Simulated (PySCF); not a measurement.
Orbital gap (eV) of eight silicon and germanium compounds: PBE beside CAM-B3LYP, computed with PySCF for isolated molecules in the bases named; differences from unrounded values. The eight are the first of their class met in an unordered collection, after screening for sound electronic states; none was chosen by its value. Each molecule has one DFT geometry for both levels.

```
molecule                                                                                                            basis  CAM-B3LYP   PBE  difference
-------------------------------------------------------------------------------------------------------------  ----------  ---------  ----  ----------
silicon monoxide (OSi), SMILES [Si]=O (connectivity only; charge and spin as stated), neutral, multiplicity 1  def2-TZVPD       9.26  4.60       -4.66
Si(H)(F)(Cl)(OMe) (CH₄ClFOSi), SMILES CO[SiH](F)Cl                                                              def2-TZVP      12.09  7.17       -4.92
C2H7NOSi2, SMILES N1C[SiH2]C=1[SiH2]O                                                                           def2-TZVP       8.34  3.38       -4.96
CH7ClOSi2, SMILES [SiH3]CO[SiH2]Cl                                                                              def2-TZVP      10.57  5.88       -4.69
F₂H₄O₃Si₂, SMILES O[Si](O)(O)[SiH](F)F                                                                          def2-TZVP      10.29  5.60       -4.69
CH8N2OSi, SMILES CN[Si@@H](N)O                                                                                  def2-TZVP      10.02  5.57       -4.44
Si(F)2(Me)(OH) (CH₄F₂OSi), SMILES C[Si](O)(F)F                                                                  def2-TZVP      12.93  7.88       -5.06
C3H6N2Si, SMILES N1[SiH2]C(C)=NC=1                                                                              def2-TZVP       7.85  2.82       -5.03
```

PBE lies below CAM-B3LYP in 8 and above it in 0 of the eight; the mean signed difference is -4.81 and the largest -5.06 eV.
